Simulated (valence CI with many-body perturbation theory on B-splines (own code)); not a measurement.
## E1 transitions of Cm90+

Level of theory: relativistic CI+MBPT: four valence electrons over a frozen Dirac-Fock core [He], a basis of 11 s, 11 p, 9 d, 7 f, 5 g, 2 h, 1 i functions for each j, with the one-electron correlation potential Σ1 (screened to all orders), the two-electron term Σ2, the three-electron term Σ3, Breit, model QED; selected single and double excitations, second order for the rest (own B-spline code, finite nucleus).

The last digits are not significant, and no measured levels were compared; by estimate large intervals hold to a few tenths of a per cent, small ones and those within an open d or f shell to about a per cent. Among the levels kept, up to 270 cm⁻¹ of a level comes from second order outside the variational space, and about a tenth of that is noise between levels of different J, which matters for small intervals.

Lines 151 to 180 of 180 in falling wavelength, among levels below 26807 eV, chosen from the strongest by gf and those to the six lowest levels. Wavelengths and rates use the calculated energies. Electric multipoles are in the length gauge, E1 and E2 with the static RPA response of the core. Weak lines are less certain than strong ones. Lines between different terms over intervals too small for the method are left out, as are lines whose strength nearly cancels. The highest levels of a list are the least certain.

Levels are named by their leading jj configuration (3d3/2^4 stands for four electrons in 3d with j = 3/2), which in mixed levels can hold well under half, so a name can repeat and another be missing. Letters in brackets count levels of one name in rising energy.

```tsv
λ vac (Å)	Upper	Lower	A (s⁻¹)	S (a.u.) with core polarisation	S without
0.6059	(2s 2p1/2 2p3/2 3p1/2) J=2 [b]	(2s^2 2p1/2 2p3/2) J=1	1.99e+14	1.09e-04	1.09e-04
0.6051	(2s 2p1/2 2p3/2 3p1/2) J=1 [b]	(2s^2 2p1/2 2p3/2) J=2	5.00e+14	1.64e-04	1.64e-04
0.6051	(2s 2p1/2 2p3/2 3p1/2) J=2 [c]	(2s^2 2p1/2 2p3/2) J=2	6.19e+14	3.38e-04	3.38e-04
0.6049	(2p1/2^2 2p3/2 3p1/2) J=2	(2s 2p1/2^2 2p3/2) J=2	1.30e+15	7.12e-04	7.11e-04
0.6049	(2p1/2^2 2p3/2 3p1/2) J=1	(2s 2p1/2^2 2p3/2) J=2	2.17e+15	7.09e-04	7.09e-04
0.6046	(2s 2p1/2 2p3/2 3p1/2) J=1 [b]	(2s^2 2p1/2 2p3/2) J=1	1.01e+15	3.32e-04	3.32e-04
0.6046	(2s 2p1/2 2p3/2 3p1/2) J=0	(2s^2 2p1/2 2p3/2) J=1	1.67e+15	1.82e-04	1.82e-04
0.6046	(2s 2p1/2 2p3/2 3p1/2) J=2 [c]	(2s^2 2p1/2 2p3/2) J=1	2.92e+14	1.60e-04	1.59e-04
0.6026	(2s 2p1/2 2p3/2 3p1/2) J=1 [c]	(2s^2 2p1/2 2p3/2) J=2	9.43e+14	3.06e-04	3.05e-04
0.6022	(2s 2p1/2 2p3/2 3p1/2) J=1 [c]	(2s^2 2p1/2 2p3/2) J=1	1.80e+14	5.82e-05	5.82e-05
0.5934	(2s^2 2p3/2 3p3/2) J=1	(2s 2p1/2^2 2p3/2) J=1	9.95e+12	3.08e-06	3.08e-06
0.5922	(2s^2 2p3/2 3p3/2) J=2	(2s 2p1/2^2 2p3/2) J=1	6.34e+12	3.25e-06	3.24e-06
0.5898	(2s^2 2p3/2 3p3/2) J=3	(2s 2p1/2^2 2p3/2) J=2	1.13e+13	7.99e-06	7.98e-06
0.5886	(2s^2 2p3/2 3p3/2) J=2	(2s 2p1/2^2 2p3/2) J=2	5.87e+12	2.95e-06	2.95e-06
0.5757	(2s^2 2p1/2 3d3/2) J=1	(2s^2 2p1/2^2) J=0	6.30e+15	1.78e-03	1.78e-03
0.5740	(2s^2 2p1/2 4s) J=1	(2s^2 2p1/2 2p3/2) J=2	3.76e+14	1.05e-04	1.05e-04
0.5739	(2s^2 2p3/2 3d3/2) J=2	(2s^2 2p1/2 2p3/2) J=2	2.41e+15	1.12e-03	1.12e-03
0.5736	(2s^2 2p1/2 4s) J=0	(2s^2 2p1/2 2p3/2) J=1	6.93e+14	6.46e-05	6.45e-05
0.5736	(2s^2 2p3/2 3d3/2) J=3	(2s^2 2p1/2 2p3/2) J=2	4.66e+15	3.04e-03	3.04e-03
0.5736	(2s^2 2p1/2 4s) J=1	(2s^2 2p1/2 2p3/2) J=1	2.11e+14	5.90e-05	5.90e-05
0.5735	(2s^2 2p3/2 3d3/2) J=2	(2s^2 2p1/2 2p3/2) J=1	2.37e+15	1.10e-03	1.10e-03
0.5734	(2s^2 2p3/2 3d3/2) J=1	(2s^2 2p1/2 2p3/2) J=2	6.96e+14	1.94e-04	1.94e-04
0.5730	(2s^2 2p3/2 3d3/2) J=1	(2s^2 2p1/2 2p3/2) J=1	3.82e+15	1.07e-03	1.07e-03
0.5727	(2s^2 2p3/2 3d3/2) J=0	(2s^2 2p1/2 2p3/2) J=1	4.42e+15	4.10e-04	4.10e-04
0.5687	(2s 2p1/2 2p3/2 3p3/2) J=3	(2s^2 2p1/2 2p3/2) J=2	6.10e+13	3.88e-05	3.88e-05
0.5679	(2s 2p1/2 2p3/2 3p3/2) J=1	(2s^2 2p1/2 2p3/2) J=1	7.65e+14	2.08e-04	2.07e-04
0.5677	(2s 2p1/2 2p3/2 3p3/2) J=2	(2s^2 2p1/2 2p3/2) J=2	1.74e+14	7.85e-05	7.84e-05
0.5673	(2s 2p1/2 2p3/2 3p3/2) J=2	(2s^2 2p1/2 2p3/2) J=1	5.37e+14	2.42e-04	2.42e-04
0.5668	(2s 2p1/2^2 3p3/2) J=1	(2s^2 2p1/2^2) J=0	1.21e+15	3.25e-04	3.25e-04
0.4670	(2s^2 2p1/2 4s) J=1	(2s^2 2p1/2^2) J=0	6.45e+13	9.72e-06	9.68e-06
```

The run behind this took 2.9 min of wall time on one thread of AMD EPYC 7R43 (Zen 3). The host was shared, so the time is rough.
